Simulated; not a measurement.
Charge is removed step by step from the 6d level of Hs, starting from [Rn] 5f14 6d6 7s2. All-electron calculation, scalar-relativistic Kohn-Sham, SCAN, spin-unpolarised, spherical densities, finite nucleus; meta-GGA in the generalised Kohn-Sham scheme; Fermi nuclear charge, rms radius 5.97 fm (estimated from 0.836 A^(1/3) + 0.57 fm). Program: a radial shooting solver on a logarithmic mesh with Libxc functionals.

| removed (e) | E - E(0) (eV) | eigenvalue (eV) | E minus straight line (eV) |
|---|---|---|---|
| 0 | 0.000 | -5.381 | 0.000 |
| 0.1 | 0.580 | -6.222 | -0.400 |
| 0.2 | 1.245 | -7.080 | -0.716 |
| 0.3 | 1.997 | -7.954 | -0.945 |
| 0.4 | 2.836 | -8.843 | -1.085 |
| 0.5 | 3.765 | -9.746 | -1.136 |
| 0.6 | 4.786 | -10.664 | -1.096 |
| 0.7 | 5.898 | -11.595 | -0.964 |
| 0.8 | 7.105 | -12.540 | -0.738 |
| 0.9 | 8.406 | -13.498 | -0.418 |
| 1 | 9.804 | -14.468 | 0.000 |

Removing the whole electron costs 9.804 eV by Delta-SCF, against 5.381 eV from minus the eigenvalue at the starting occupation. Slater's transition state (half an electron removed) gives 9.746 eV. Integrating minus the eigenvalue over the occupation (Janak's theorem) gives 9.805 eV. In this scalar-relativistic scheme the density is built from large components alone, so the theorem holds only approximately. The mean slope of the eigenvalue, de/dn, is 9.09 eV per electron. Ionisation energy of Hs in the NIST Atomic Spectra Database: 7.6 eV (semi-empirical).

Beside tabulated values, note that spin-unpolarised runs miss the spin-polarisation part of the exchange energy of open shells, and scalar-relativistic runs lack spin-orbit coupling.

Timing: 11 timed runs behind this took 0.23 s of wall time each, on one thread of Arm Neoverse N1. The hosts were shared with other jobs, which can slow a run.
